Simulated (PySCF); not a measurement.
# 29Si chemical shifts

[PySCF: PBE0/pcSseg-1 with gauge-including orbitals; geometry from GFN2-xTB; relativity neglected; a single conformation; rapidly exchanging positions averaged; in vacuum]

Shieldings were converted by a linear fit to measured shifts: 29Si: δ = 279.94 − 0.822σ (rms 8.9 ppm, 72 shifts, 25.8 ppm with the 6 outliers that the fit left out vs TMS, solution or neat liquid). A few per cent of atoms miss by over 2 rms, more outside the fitted compound classes.

**Question.** Give the 29Si shifts of `CN1CC[Si@]1(N)CC(F)F`, `O=C[SiH2]O[SiH2]O[SiH3]`, `C=C([SiH2]OC(C)=S)SC`, `C[SiH2][Si@@H](F)C(F)(F)F`, `C/N=C\[C@H]1[SiH2]O[SiH2]C1=O`, `C=CO[Si@](O)([SiH3])CC#N`, `CC#CC#CCC[SiH](C)C`, `FC(F)[C@@]1([SiH3])C=CO[SiH2]1`.

**Answer.** 
| compound | environment | δ (ppm) |
| --- | --- | --- |
| CN1CC[Si@]1(N)CC(F)F | silicon bonded to 2 C, 2 N, in a 4-membered ring | -18.6 |
| [O:1]=[CH:2][SiH2:3][O:4][SiH2:5][O:6][SiH3:7] | Si7: silicon bonded to O, 3 H | -41.7 |
| [O:1]=[CH:2][SiH2:3][O:4][SiH2:5][O:6][SiH3:7] | Si5: silicon bonded to 2 O, 2 H | -43.9 |
| [O:1]=[CH:2][SiH2:3][O:4][SiH2:5][O:6][SiH3:7] | Si3: silicon bonded to C, O, 2 H | -56.2 |
| C=C([SiH2]OC(C)=S)SC | silicon bonded to C, O, 2 H | -38.1 |
| [CH3:1][SiH2:2][Si@@H:3]([F:4])[C:5]([F:6])([F:7])[F:8] | Si3: silicon bonded to C, F, Si, H | 3.5 |
| [CH3:1][SiH2:2][Si@@H:3]([F:4])[C:5]([F:6])([F:7])[F:8] | Si2: silicon bonded to C, Si, 2 H | -73.6 |
| [CH3:1]/[N:2]=[CH:3]\[C@H:4]1[SiH2:5][O:6][SiH2:7][C:8]1=[O:9] | Si5: silicon bonded to C, O, 2 H, in a 5-membered ring | -13.3 |
| [CH3:1]/[N:2]=[CH:3]\[C@H:4]1[SiH2:5][O:6][SiH2:7][C:8]1=[O:9] | Si7: silicon bonded to C, O, 2 H, in a 5-membered ring | -45.5 |
| [CH2:1]=[CH:2][O:3][Si@:4]([OH:5])([SiH3:6])[CH2:7][C:8]#[N:9] | Si4: silicon bonded to C, 2 O, Si | -22.0 |
| [CH2:1]=[CH:2][O:3][Si@:4]([OH:5])([SiH3:6])[CH2:7][C:8]#[N:9] | Si6: silicon bonded to Si, 3 H | -110.3 |
| CC#CC#CCC[SiH](C)C | silicon bonded to 3 C, H | -19.8 |
| [F:1][CH:2]([F:3])[C@@:4]1([SiH3:5])[CH:6]=[CH:7][O:8][SiH2:9]1 | Si9: silicon bonded to C, O, 2 H, in a 5-membered ring | -5.2 |
| [F:1][CH:2]([F:3])[C@@:4]1([SiH3:5])[CH:6]=[CH:7][O:8][SiH2:9]1 | Si5: silicon bonded to C, 3 H | -66.5 |

Timing: 8 timed runs behind this (PBE0/pcSseg-1 NMR shielding; inputs of 14 to 24 atoms) took 30 s to 1.9 min of wall time each (median 71 s), on one thread of various Arm Neoverse and Intel Xeon processors. The hosts were shared, so the times are rough.
